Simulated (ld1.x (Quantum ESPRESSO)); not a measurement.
**Plane-wave convergence, TM potential for P**

| Property | Result |
| --- | --- |
| Element | phosphorus |
| Generator | ld1.x (Quantum ESPRESSO) 7.5 |
| Type | norm-conserving Troullier–Martins (Kleinman–Bylander form) |
| Functional | PBE |
| Relativity | scalar-relativistic |
| Frozen core | [Ne] |
| Valence charge | 5 |
| Reference configuration | 3s2 3p3 |
| Partial waves | 3p (bound): rc 1.70 bohr; 3s (bound): rc 1.40 bohr |
| Local potential | the s channel |
| Core correction | none |

The pseudo-atom Hamiltonian at the reference potential is diagonalised in spherical Bessel functions j_l(qr) that vanish at 20 bohr, with q² up to the cutoff. All-electron valence levels (Ry): 3p -0.4047, 3s -1.0267.

How do the lowest levels (Ry) of each channel move with the cutoff, and are there ghosts?

```tsv
cutoff (Ry)	p #1	p #2	s #1	d #1	d #2	f #1	Σ f·Δε (mRy)
8	-0.4010	0.0275	-0.9497	0.0645	0.1464	0.1143	165.2
12	-0.4035	0.0273	-1.0028	0.0645	0.1464	0.1143	51.5
18	-0.4040	0.0273	-1.0213	0.0645	0.1464	0.1143	13.0
25	-0.4047	0.0273	-1.0219	0.0645	0.1463	0.1143	10.0
30	-0.4047	0.0273	-1.0226	0.0645	0.1463	0.1143	8.3
40	-0.4047	0.0273	-1.0255	0.0644	0.1463	0.1143	2.5
50	-0.4047	0.0273	-1.0265	0.0644	0.1463	0.1143	0.5
60	-0.4047	0.0273	-1.0265	0.0644	0.1463	0.1143	0.4
400	-0.4047	0.0273	-1.0267	0.0644	0.1463	0.1143	0.0
```

Result: no extra level below or beside the all-electron valence levels (p, s, d, f tested); 10 mRy is reached at 30 Ry and 1 mRy at 50 Ry.

Cost: the calculation behind this took 0.76 s on one thread (processor not recorded).
